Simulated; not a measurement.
Consider the formal exchange of groups at the Al–O bond: `[OH][Al]([F])[O][SiH3]` + `CC(O)=S` → `[CH3][Al]([OH])[F]` + `OC(=S)O[SiH3]`.

Gas-phase electronic energies from the program, PBE0-D4/def2-TZVP geometries. CCSD(T)/CBS adds triple-zeta CCSD(T) − MP2 to the extrapolated MP2 energy (def2 sets, frozen cores). Functionals use def2-TZVPP. B3LYP here is the variant with VWN-RPA as its local correlation; programs differ in this. Each species was taken in one conformer, which may not be the lowest.

| level | ΔE (kJ/mol) | difference from CCSD(T)/CBS |
| --- | --- | --- |
| PBE0-D4 | 122.1 | -20.1 |
| ωB97X-V | 128.9 | -13.3 |
| PBE | 116.0 | -26.2 |
| B3LYP | 137.3 | -4.9 |
| HF/def2-TZVPP | 156.3 | 14.1 |
| MP2/def2-TZVPP | 143.1 | 0.9 |
| CCSD/def2-TZVPP | 144.8 | 2.6 |
| HF/def2-QZVPP | 159.0 | 16.8 |
| HF/CBS(def2) | 159.3 | 17.1 |
| CCSD/CBS(def2) | 146.6 | 4.4 |
| CCSD(T)/CBS | 142.2 | 0 |

Largest T1 diagnostic among the species: 0.017.

From PBE to PBE0 (25 % exact exchange), in def2-TZVPP and without D4, ΔE moves by +7.7 kJ/mol. In def2-TZVPP, CCSD(T) changes the Hartree–Fock value by −15.9 kJ/mol (the triples alone add −4.3 kJ/mol) and MP2 changes it by −13.3 kJ/mol. The D4 term adds −3.2 kJ/mol with B3LYP and −1.6 kJ/mol with PBE0; it sums over pairs of atoms, weighted by their polarisabilities, and B3LYP, whose exchange is more repulsive, gets the larger term.

CCSD(T)/CBS has its own doubt, a few kJ/mol and more with outer-core shells, so smaller differences from it don't rank the levels.

Wall times of runs on species here (8 to 9 atoms): PBE0-D4/def2-TZVPP single point (4 runs), 1.8 to 3.2 s each; MP2/def2-QZVPP single point (4 runs), 9.5 to 20 s each; PBE0-D4/def2-TZVP relaxation (4 runs), 15 to 45 s each; PBE0-D4/def2-TZVP vibrational analysis (3 runs), 60 to 98 s each. They ran on 2 to 4 threads of Arm Neoverse V1 or Arm Neoverse V2 (where recorded). Some hosts were shared, and the program was a development build.
